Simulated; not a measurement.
A set of 12 reactions (ligand exchange), with CCSD(T)/CBS values in kJ/mol:

```tsv
reaction	ΔE
`C[CH2][AlH][AlH2]` + `O[SiH3]` → `C[CH2][AlH][O][SiH3]` + `[AlH3]`	-166.3
`[F][Sn]([SiH3])([Cl])[Cl]` + HCl → `[SiH3][Sn]([Cl])([Cl])[Cl]` + H–F	-36.6
`C[O][In]([F])[Cl]` + `CC(C)(C)O` → `CC(C)(C)[O][In]([F])[Cl]` + CH₃OH	-14.1
`C[Si]N` + HBr → `N[Si]Br` + CH₄	-149.4
`[SiH3][SbH][Cl]` + `OC(O)=[Se]` → `OC(=[Se])O[SiH3]` + `[Cl][SbH2]`	-48.6
`FB([SiH3])[SeH]` + NH₃ → `NB(F)[SiH3]` + H₂Se	-55.7
`CO[SiH2][CH](F)[InH2]` + `CCO` → `CC[O][InH2]` + `CO[SiH2]CF`	-28.1
`O[SiH]([SiH3])N[SiH3]` + `O[SiH3]` → `O[SiH]([SiH3])O[SiH3]` + `N[SiH3]`	-48.5
`C=C[SiH2]O[SiH2]F` + `BN` → `BN[SiH2]C=C` + `O[SiH2]F`	65.1
`C[Si](N)(O)O[SiH3]` + CH₃OH → `CO[Si](C)(N)O` + `O[SiH3]`	21.9
`O[SiH2]S[SiH3]` + `NC=O` → `O=CN[SiH2]O` + `[SiH3]S`	-0.2
`B[SiH](Cl)O[SiH3]` + `O[SiH3]` → `[SiH3]O[SiH](Cl)O[SiH3]` + BH₃	-157.4
```

Gas-phase electronic energies from the program, PBE0-D4/def2-TZVP geometries. CCSD(T)/CBS adds triple-zeta CCSD(T) − MP2 to the extrapolated MP2 energy (def2 sets, frozen cores). This one scheme is used for every species. DFT in def2-TZVPP. Elements past krypton have def2 core potentials. For Br, In, Sb, Se, Sn outer-core shells are correlated without core-valence functions, which leaves a few kJ/mol of doubt a bond. Scalar relativity is left out up to krypton. Each species was taken in one conformer, which may not be the lowest. Close contacts that the SMILES don't draw, and that count in the energies: In···O 2.47 Å in `CO[SiH2][CH](F)[InH2]`.

(1) Give the mean, mean absolute and largest difference (level minus CCSD(T)/CBS, kJ/mol) for: PBE-D4, r2SCAN-D4, ωB97X-V, ωB97M-V, PBE, r2SCAN, PBE0, MP2/def2-TZVPP, CCSD/def2-TZVPP, CCSD(T)/def2-TZVPP, HF/def2-QZVPP, MP2/def2-QZVPP, HF/CBS(def2), MP2/CBS(def2). (Best estimate.)

The largest T1 diagnostic in the set is 0.016, for `C[O][In]([F])[Cl]` (customary mark 0.02).

CCSD(T)/CBS is a level of theory with its own doubt, and the functionals carry their triple-zeta basis error, so these figures describe this set and don't rank the functionals.

## Answers

(1) The program gave:
```
             level  mean  mean absolute  largest
            PBE-D4   7.3            8.9     25.7
         r2SCAN-D4   1.5            3.9      7.8
           ωB97X-V   0.5            3.3      9.1
           ωB97M-V  -1.1            3.4     -9.9
               PBE   8.0           10.6     31.4
            r2SCAN   1.8            4.6      8.9
              PBE0   5.5            7.4     20.2
    MP2/def2-TZVPP  -2.6            3.1    -10.9
   CCSD/def2-TZVPP  -0.9            3.4     -6.4
CCSD(T)/def2-TZVPP  -0.2            2.0      4.7
     HF/def2-QZVPP  -7.1           14.1    -21.4
    MP2/def2-QZVPP  -2.6            3.6    -12.3
      HF/CBS(def2)  -7.1           14.3    -21.8
     MP2/CBS(def2)  -2.4            4.0    -11.8
```

Wall times of runs on species here (2 to 17 atoms): PBE-D4/def2-TZVPP single point (44 runs), 0.2 to 9.5 s each on 2 to 4 threads, plus one NVIDIA H100 GPU for 7 of the runs; B97M-V/def2-TZVPP single point (35 runs), 0.45 to 22 s each on 2 to 4 threads, plus one NVIDIA H100 GPU for 3 of the runs; CCSD(T)/def2-TZVPP single point (44 runs), 0.25 s to 17 min each on 2 to 4 threads, plus one NVIDIA H100 GPU for 9 of the runs; PBE0-D4/def2-TZVP vibrational analysis (33 runs), 1.2 s to 5.3 min each on 2 to 4 threads, plus one NVIDIA H100 GPU for 3 of the runs. They ran on various AMD EPYC, Arm Neoverse and Intel Xeon processors (where recorded). Some hosts and some GPUs were shared, so the times are rough. The program was a development build.
